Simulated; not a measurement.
C2H6BF2N can be A, `CB(F)C(N)F`, or B, `BCC(N)(F)F`.

Isolated molecules relaxed with PBE0-D4/def2-TZVP; ΔE leaves out vibrations. CBS: MP2 limit from def2 TZ/QZ plus the TZ coupled-cluster correction, frozen cores. DFT in def2-TZVPP. B3LYP here is the variant with VWN-RPA as its local correlation; programs differ in this. Each species was taken in one conformer, which may not be the lowest.

A:

Z-matrix (Å, degrees):
```
C
B 1 1.555
H 1 1.098 2 107.8
H 1 1.091 2 112.8 3 -116.5
H 1 1.092 2 112.7 3 117.8
F 2 1.325 1 119.8 3 -91.1
C 2 1.593 1 122.8 3 89.6
N 7 1.412 2 113.2 1 -45.1
F 7 1.412 2 110.6 1 -172.8
H 7 1.101 2 107.1 1 73.5
H 8 1.011 7 112.7 2 174.3
H 8 1.011 7 113.0 2 -61.4
```

B:

```xyz
12

B    -1.6899   -0.7921   -0.4686
C    -0.6355    0.2195    0.0758
C     0.8244   -0.1722   -0.0429
N     1.8163    0.7234    0.4410
F     1.0994   -0.3937   -1.3585
F     1.0023   -1.3522    0.6140
H    -1.3797   -1.8340   -0.9594
H    -2.8486   -0.5033   -0.3860
H    -0.7888    1.1844   -0.4263
H    -0.8655    0.4263    1.1299
H     1.7699    1.6060   -0.0506
H     1.6956    0.8880    1.4315
```

(1) Which isomer does CCSD(T)/CBS put lower? Give the gap. (An estimate is asked.)

(2) Give E(B) − E(A) in kcal/mol with ωB97M-V, B3LYP, B2PLYP, HF/def2-TZVPP, B3LYP-D4, CCSD(T)/def2-TZVPP, CCSD/def2-TZVPP. (An estimate is asked.)

Largest T1 diagnostic: 0.012.

Answers

(1) The program gave: A, by 51.0 kcal/mol.

(2) The calculation gave: ωB97M-V 50.6, B3LYP 52.8, B2PLYP 52.3, HF/def2-TZVPP 48.1, B3LYP-D4 52.6, CCSD(T)/def2-TZVPP 50.4, CCSD/def2-TZVPP 50.4. None reverses the order clearly.

From PBE to PBE0 (25 % exact exchange), in def2-TZVPP and without D4, E(B) − E(A) moves by −1.2 kcal/mol. In def2-TZVPP, CCSD(T) changes the Hartree–Fock value by +2.3 kcal/mol (the triples alone add +0.0 kcal/mol) and MP2 changes it by +3.6 kcal/mol.

Wall times of runs on species here (12 atoms): PBE0-D4/def2-TZVPP single point (2 runs), 2.2 to 2.7 s each; B3LYP-D4/def2-TZVPP single point (2 runs), 3.4 to 3.9 s each; wB97M-V/def2-TZVPP single point (2 runs), 7.5 s each; PBE0-D4/def2-TZVP relaxation (2 runs), 39 to 50 s each; CCSD(T)/def2-TZVPP single point (2 runs), 2.5 to 3.5 min each. They ran on 4 threads of AMD EPYC 9R14 or Intel Xeon Platinum 8488C. The hosts were shared, and the program was a development build.
